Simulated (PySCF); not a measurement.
Two-component Hartree-Fock for Hs⁷⁷⁺ (hassium, charge +77)

Start: [Ar] 3d10 4s2 4p1; 4p3/2 filled at m_j = +3/2. Calculated with PySCF 2.14 in an even-tempered Gaussian basis (15 s from 17 bohr⁻², ratio 2.8; 14 p from 22 bohr⁻², ratio 2.8; 8 d from 40 bohr⁻², ratio 2.8; 4 f from 88 bohr⁻², ratio 3): generalised Hartree-Fock with the X2C-1e Hamiltonian and a Gaussian nucleus; one run each with spin-orbit coupling (SO) screened by Boettger's factors, then bare. This is a chosen level, not necessarily the ground level.

| spinor shell | electrons | ε, screened SO (eV) | ε, bare SO (eV) | weight of nominal j (bare SO) | rms radius, bare SO (bohr) |
| --- | --- | --- | --- | --- | --- |
| 1s1/2 | 2 | -179742.3 | -179731.1 | 1.000 | 0.0116 |
| 2s1/2 | 2 | -40489.8 | -40486.4 | 1.000 | 0.0474 |
| 2p1/2 | 2 | -39461.8 | -39660.9 | 1.000 | 0.0387 |
| 2p3/2 | 4 | -30619.9 | -30584.3 | 1.000 | 0.0508 |
| 3s1/2 | 2 | -14575.1 | -14574.2 | 1.000 | 0.121 |
| 3p1/2 | 2 | -14116.7 | -14164.7 | 1.000 | 0.113 |
| 3p3/2 | 4 | -11888.8 | -11879.6 | 1.000 | 0.135 |
| 3d3/2 | 4 | -11240.0 | -11267.0 | 1.000 | 0.115 |
| 3d5/2 | 6 | -10832.8 | -10817.2 | 1.000 | 0.121 |
| 4s1/2 | 2 | -7093.4 | -7093.2 | 1.000 | 0.251 |
| 4p3/2 | 1 | -6160.8 | -6157.5 | 1.000 | 0.264 |

| quantity | screened SO | bare SO |
| --- | --- | --- |
| E (hartree) | -36876.30205 | -36889.17156 |
| M_J | 3/2 | 3/2 |
| ⟨J²⟩ | 3.750 | 3.750 |
| ⟨L²⟩ | 2.365 | 2.384 |
| ⟨S²⟩ | 1.115 | 1.134 |

Each row is a mean over spinors that exchange with the open shell spreads, by up to 21.126 eV (4s1/2).

Breit and QED terms are absent; they matter most for the inner s and p1/2 levels.

Densities and radii are taken from the X2C orbitals without a picture-change correction, which distorts them close to the nucleus.
